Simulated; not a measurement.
Values are calculated unless marked as measured or tabulated.
Ionisation ladder of mendelevium, from Md XXIII to Md XLIV. Each ion is in the ground configuration listed by NIST, and IE = E(next ion) - E(this ion). Code: a radial shooting solver on a logarithmic mesh with Libxc functionals. Model: scalar-relativistic Kohn-Sham, PBE, spin-polarised, spherical densities, finite nucleus; open shells are filled with parallel spins first (spin-orbit coupling, left out, can overturn this in heavy ions); Fermi nuclear charge, rms radius 5.89 fm (estimated from 0.836 A^(1/3) + 0.57 fm).

| species | configuration | IE, Delta-SCF (eV) | -e(HOMO) (eV) | HOMO | IE, NIST (eV) | kind | error (eV) |
|---|---|---|---|---|---|---|---|
| Md XXIII | [Xe] 4f14 5d10 6s1 | 492.59 | 481.82 | 6s up | 486 | theory | +6.6 |
| Md XXIV | [Xe] 4f14 5d10 | 666.83 | 650.96 | 5d | 659 | theory | +7.8 |
| Md XXV | [Xe] 4f14 5d9 | 699.79 | 683.80 | 5d down | 690 | theory | +9.8 |
| Md XXVI | [Xe] 4f14 5d8 | 733.02 | 716.92 | 5d down | 723 | theory | +10.0 |
| Md XXVII | [Xe] 4f14 5d7 | 766.46 | 750.28 | 5d down | 760 | theory | +6.5 |
| Md XXVIII | [Xe] 4f14 5d6 | 800.07 | 783.83 | 5d down | 794 | theory | +6.1 |
| Md XXIX | [Xe] 4f14 5d5 | 843.41 | 826.60 | 5d up | 828 | theory | +15.4 |
| Md XXX | [Xe] 4f14 5d4 | 878.43 | 861.52 | 5d up | 885 | theory | -6.6 |
| Md XXXI | [Xe] 4f14 5d3 | 913.69 | 896.69 | 5d up | 920 | theory | -6.3 |
| Md XXXII | [Xe] 4f14 5d2 | 949.14 | 932.07 | 5d up | 958 | theory | -8.9 |
| Md XXXIII | [Xe] 4f14 5d1 | 984.73 | 967.62 | 5d up | 994 | theory | -9.3 |
| Md XXXIV | [Xe] 4f14 | 1196.5 | 1178.4 | 5p | 1160 | theory | +36.5 |
| Md XXXV | [Kr] 4d10 4f14 5s2 5p5 | 1234.8 | 1216.8 | 5p down | 1210 | theory | +24.8 |
| Md XXXVI | [Kr] 4d10 4f14 5s2 5p4 | 1273.1 | 1255.1 | 5p down | 1250 | theory | +23.1 |
| Md XXXVII | [Kr] 4d10 4f14 5s2 5p3 | 1320.7 | 1302.2 | 5p up | 1290 | theory | +30.7 |
| Md XXXVIII | [Kr] 4d10 4f14 5s2 5p2 | 1360.0 | 1341.6 | 5p up | 1430 | theory | -70.0 |
| Md XXXIX | [Kr] 4d10 4f14 5s2 5p1 | 1399.2 | 1380.8 | 5p up | 1480 | theory | -80.8 |
| Md XL | [Kr] 4d10 4f14 5s2 | 1634.8 | 1614.5 | 5s | 1620 | theory | +14.8 |
| Md XLI | [Kr] 4d10 4f14 5s1 | 1681.5 | 1661.0 | 5s up | 1660 | theory | +21.5 |
| Md XLII | [Kr] 4d10 4f14 | 2003.1 | 1966.4 | 4f | 1840 | theory | +163.1 |
| Md XLIII | [Kr] 4d10 4f13 | 2078.8 | 2041.7 | 4f down | 1930 | theory | +148.8 |
| Md XLIV | [Kr] 4d10 4f12 | 2155.5 | 2117.9 | 4f down | 2020 | theory | +135.5 |

Reference values: NIST Atomic Spectra Database (exp. = measured, semi-emp. = semi-empirical, theory = theoretical value adopted there). The ionisation energy per charge of the ion left behind rises most, in proportion, at Md XXIV ([Xe] 4f14 5d10), from 21.417 to 27.785 eV. Open shells are spherical and high-spin; term and fine-structure splittings are not resolved. Spin-orbit splitting is averaged out at the scalar-relativistic level.

Timing: 23 timed runs behind this took 0.19 to 0.27 s of wall time each (median 0.24 s), on one thread (processor not recorded).
